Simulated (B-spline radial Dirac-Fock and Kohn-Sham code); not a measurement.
## Form factor and incoherent scattering function of Cm⁶⁵⁺

System: curium as Cm⁶⁵⁺, configuration [Ar] 3d10 4s2 4p1.

Input file task.json (cfg lists n, l and occupation; rrms is the nuclear radius in fm):

```json
{"items": [{
  "Z": 96,
  "q": 65,
  "cfg": [[1, 0, 2], [2, 0, 2], [2, 1, 6], [3, 0, 2], [3, 1, 6], [3, 2, 10], [4, 0, 2], [4, 1, 1]],
  "A": 247,
  "rrms": 5.8153,
  "do": ["scatter"],
  "s": [0.0, 0.06, 0.08, 0.09, 0.11, 0.14, 0.17, 0.2, 0.24, 0.29, 0.36, 0.43, 0.52, 0.63, 0.76, 0.92, 1.12, 1.35, 1.63, 1.97, 2.38, 2.88, 3.49],
  "pz": [0, 0.1, 0.2, 0.3, 0.4, 0.5, 0.6, 0.8, 1.0, 1.2, 1.4, 1.6, 1.8, 2.0, 2.5, 3.0, 4.0, 5.0, 7.0, 10.0, 15.0, 20.0, 30.0, 40.0, 60.0, 100.0],
  "hv_scatter": [1000, 2000, 5000, 17479.3, 20000, 30000, 50000, 1000000]
}]}
```

Launch: `python xray_run.py task.json out`

Method: Dirac-Fock orbitals of the configuration average with a finite nucleus. Computed with a radial finite-basis atomic code. f₀ is the Fourier transform of the spherical electron density, S the Waller-Hartree incoherent function, and s = sin θ/λ.

```
s (Å⁻¹)      f₀       S
      0  31.000   0.000
   0.06  30.983   0.019
   0.08  30.970   0.033
   0.09  30.962   0.042
   0.11  30.943   0.063
   0.14  30.908   0.102
   0.17  30.864   0.149
    0.2  30.812   0.206
   0.24  30.730   0.295
   0.29  30.607   0.428
   0.36  30.398   0.650
   0.43  30.148   0.913
   0.52  29.769   1.302
   0.63  29.224   1.844
   0.76  28.479   2.556
   0.92  27.436   3.497
   1.12  25.988   4.713
   1.35  24.207   6.096
   1.63  21.995   7.704
   1.97  19.403   9.528
   2.38  16.572  11.560
   2.88  13.640  13.781
   3.49  10.804  16.108
```

f₀ starts at the number of electrons, 31, and has fallen to half at s ≈ 2.56 Å⁻¹. The sum of ⟨r²⟩ over the electrons is 0.6419 bohr².
